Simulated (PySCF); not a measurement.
H$_{2}$N, charge -1, singlet, at a GFN2-xTB geometry (a state made from the parent by changing its charge); HF/def2-SVP, IEF-PCM(dichloromethane) run with PySCF.

The PySCF input:
```python
from pyscf import gto, scf, solvent

mol = gto.M(
    atom='''
N     0.00623569    0.14507572    0.03280017
H    -0.83228303   -0.47085954   -0.12395684
H     0.78863321   -0.54467052   -0.10564435
''',
    basis='def2-svp',
    charge=-1,
    verbose=4,
)

mf = scf.RHF(mol)
mf = mf.PCM()
mf.with_solvent.method = 'IEF-PCM'
mf.with_solvent.eps = 8.93
mf.with_solvent.lebedev_order = 11
mf.kernel()
mf.analyze()
```

Predict the main parts of the log of this PySCF run.


```
PySCF version 2.14.0

[INPUT] verbose = 4
[INPUT] num. atoms = 3
[INPUT] num. electrons = 10
[INPUT] charge = -1
[INPUT] spin (= nelec alpha-beta = 2S) = 0
[INPUT] symmetry False subgroup None
[INPUT] Mole.unit = angstrom
[INPUT] Symbol           X                Y                Z      unit          X                Y                Z       unit  Magmom
[INPUT]  1 N      0.006235690000   0.145075720000   0.032800170000 AA    0.011783746298   0.274153378124   0.061983338139 Bohr   0.0
[INPUT]  2 H     -0.832283030000  -0.470859540000  -0.123956840000 AA   -1.572786984823  -0.889795573739  -0.234244478867 Bohr   0.0
[INPUT]  3 H      0.788633210000  -0.544670520000  -0.105644350000 AA    1.490300779637  -1.029278110924  -0.199638888108 Bohr   0.0

nuclear repulsion = 7.36725070691504
number of shells = 12
number of NR pGTOs = 38
number of NR cGTOs = 24
basis = def2-svp
ecp = {}

******** <class 'pyscf.solvent._attach_solvent.PCMRHF'> ********
method = PCMRHF
initial guess = minao
damping factor = 0
level_shift factor = 0
DIIS = <class 'pyscf.scf.diis.CDIIS'>
diis_start_cycle = 1
diis_space = 8
diis_damp = 0
SCF conv_tol = 1e-09
SCF conv_tol_grad = None
SCF max_cycles = 50
direct_scf = True
direct_scf_tol = 1e-13
******** <class 'pyscf.solvent.pcm.PCM'> (In testing) ********

WARN: PCM is an experimental feature. It is still in testing.
Features and APIs may be changed in the future.

lebedev_order = 11 (50 grids per sphere)
eps = 8.93
frozen = False
Set gradient conv threshold to 3.16228e-05
Initial guess from minao.
PCM E_diel = -0.000131683916697025
Solvent Energy = -0.000131683916697025
init E= -55.1406204550689
  HOMO = -0.222513850364283  LUMO = 0.149565790549488  gap/eV = 10.12480
PCM E_diel = -0.134089976688084
Solvent Energy = -0.134089976688084
cycle= 1 E= -55.5016355699664  delta_E= -0.361  |g|= 0.493  |ddm|= 1.45
  HOMO = -0.129667313519644  LUMO = 0.275679079437077  gap/eV = 11.03004
PCM E_diel = -0.123165742013461
Solvent Energy = -0.123165742013461
cycle= 2 E= -55.5421426014685  delta_E= -0.0405  |g|= 0.274  |ddm|= 0.738
  HOMO = -0.233344226894519  LUMO = 0.255779813918997  gap/eV = 13.30974
PCM E_diel = -0.125709590408452
Solvent Energy = -0.125709590408452
cycle= 3 E= -55.558583793625  delta_E= -0.0164  |g|= 0.0158  |ddm|= 0.246
  HOMO = -0.234431781690904  LUMO = 0.257461705813876  gap/eV = 13.38510
PCM E_diel = -0.125395415511435
Solvent Energy = -0.125395415511435
cycle= 4 E= -55.5587143973113  delta_E= -0.000131  |g|= 0.00496  |ddm|= 0.0272
  HOMO = -0.236073249387017  LUMO = 0.257079582858369  gap/eV = 13.41937
PCM E_diel = -0.125273954639491
Solvent Energy = -0.125273954639491
cycle= 5 E= -55.558730599022  delta_E= -1.62e-05  |g|= 0.000998  |ddm|= 0.0111
  HOMO = -0.236229795001773  LUMO = 0.257041547130077  gap/eV = 13.42260
PCM E_diel = -0.125250621604265
Solvent Energy = -0.125250621604265
cycle= 6 E= -55.5587313364519  delta_E= -7.37e-07  |g|= 0.000163  |ddm|= 0.00254
  HOMO = -0.236265664106104  LUMO = 0.257033102238876  gap/eV = 13.42334
PCM E_diel = -0.12524937438251
Solvent Energy = -0.12524937438251
cycle= 7 E= -55.5587313571331  delta_E= -2.07e-08  |g|= 2.74e-05  |ddm|= 0.000545
  HOMO = -0.236261545999817  LUMO = 0.257030265187815  gap/eV = 13.42315
PCM E_diel = -0.125250097694581
Solvent Energy = -0.125250097694581
cycle= 8 E= -55.5587313579396  delta_E= -8.07e-10  |g|= 8.15e-06  |ddm|= 0.000118
  HOMO = -0.236259696722876  LUMO = 0.257030781088175  gap/eV = 13.42312
PCM E_diel = -0.125250305688029
Solvent Energy = -0.125250305688029
Extra cycle  E= -55.5587313579963  delta_E= -5.66e-11  |g|= 4.09e-06  |ddm|= 2.07e-05
converged SCF energy = -55.5587313579963
**** SCF Summaries ****
Total Energy =                         -55.558731357996287
Nuclear Repulsion Energy =               7.367250706915039
One-electron Energy =                  -93.464922053333538
Two-electron Energy =                   30.664190294110238
Two-electron Coulomb Energy =           38.189997191942517
DFT Exchange-Correlation Energy =       -7.525806897832279
HOMO-LUMO gap [eV] =                    13.423117611706745
**** MO energy ****
MO #1   energy= -15.3743797988884  occ= 2
MO #2   energy= -0.902897188303663 occ= 2
MO #3   energy= -0.445002403554838 occ= 2
MO #4   energy= -0.312909796831272 occ= 2
MO #5   energy= -0.236259696722876 occ= 2
MO #6   energy= 0.257030781088175  occ= 0
MO #7   energy= 0.342781177710028  occ= 0
MO #8   energy= 0.825943719179554  occ= 0
MO #9   energy= 0.96819787059346   occ= 0
MO #10  energy= 1.07119141441493   occ= 0
MO #11  energy= 1.1310134003416    occ= 0
MO #12  energy= 1.21162843380758   occ= 0
MO #13  energy= 1.22483731192462   occ= 0
 ** Mulliken pop on meta-lowdin orthogonal AOs  **
 ** Mulliken pop  **
pop of  0 N 1s            1.99997
pop of  0 N 2s            1.57613
pop of  0 N 3s            0.02282
pop of  0 N 2px           1.04724
pop of  0 N 2py           1.47845
pop of  0 N 2pz           1.92048
pop of  0 N 3px           0.00059
pop of  0 N 3py           0.01831
pop of  0 N 3pz           0.04767
pop of  0 N 3dxy          0.00221
pop of  0 N 3dyz          0.00090
pop of  0 N 3dz^2         0.00133
pop of  0 N 3dxz          0.00012
pop of  0 N 3dx2-y2       0.00035
pop of  1 H 1s            0.93297
pop of  1 H 2s            0.00361
pop of  1 H 2px           0.00105
pop of  1 H 2py           0.00141
pop of  1 H 2pz           0.00271
pop of  2 H 1s            0.93289
pop of  2 H 2s            0.00361
pop of  2 H 2px           0.00101
pop of  2 H 2py           0.00146
pop of  2 H 2pz           0.00271
 ** Mulliken atomic charges  **
charge of    0N =     -1.11657
charge of    1H =      0.05825
charge of    2H =      0.05833

WARN: System has nonzero charge -1; the dipole moment is origin-dependent.
Location of origin: [0. 0. 0.]

Dipole moment(X, Y, Z, Debye): -0.08535, -1.99038, -0.44694
```
